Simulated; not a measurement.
Effect of the nuclear size on the actinium ion Ac2+, [Rn] 7s1. Calculated with a radial shooting solver on a logarithmic mesh with Libxc functionals: Dirac Kohn-Sham, LDA (Slater exchange, Perdew-Wang correlation), spin-unpolarised, spherical densities, finite nucleus; Fermi nuclear charge, rms radius 5.6697 fm. The rms radius is varied about that value; shifts are against it.

| rms radius (fm) | total energy shift (eV) | density at nucleus (e/bohr^3) | 1s1/2 shift (meV) | 2s1/2 shift (meV) | 5p1/2 shift (meV) | 6s1/2 shift (meV) | 6p1/2 shift (meV) | 7s1/2 shift (meV) | 7p1/2 (empty) shift (meV) |
|---|---|---|---|---|---|---|---|---|---|
| 4.7625 | -78.9 | 5.286e+06 | -30900 | -5030 | -0.307 | -13.2 | 0.988 | -2.08 | 0.428 |
| 5.3012 | -32.9 | 4.998e+06 | -12800 | -2100 | -0.132 | -5.50 | 0.411 | -0.867 | 0.178 |
| 5.6697 | 0 | 4.825e+06 | 0.000 | 0.000 | 0.000 | 0.000 | 0.000 | 0.000 | 0.000 |
| 5.9078 | 21.8 | 4.722e+06 | 8520 | 1390 | 0.091 | 3.65 | -0.272 | 0.575 | -0.118 |
| 6.8433 | 111 | 4.372e+06 | 43600 | 7100 | 0.490 | 18.6 | -1.39 | 2.94 | -0.603 |

Slopes of the eigenvalues against <r^2> in GHz/fm^2, as finite differences over the two radii next to the reference (eigenvalue slopes, not the field-shift constants of lines): 1s1/2 760000, 2s1/2 124000, 5p1/2 7.93, 6s1/2 325, 6p1/2 -24.3, 7s1/2 51.3, 7p1/2 (empty) -10.5.

Cost: 5 timed runs behind this took 0.2 s of wall time each, on one thread (processor not recorded).
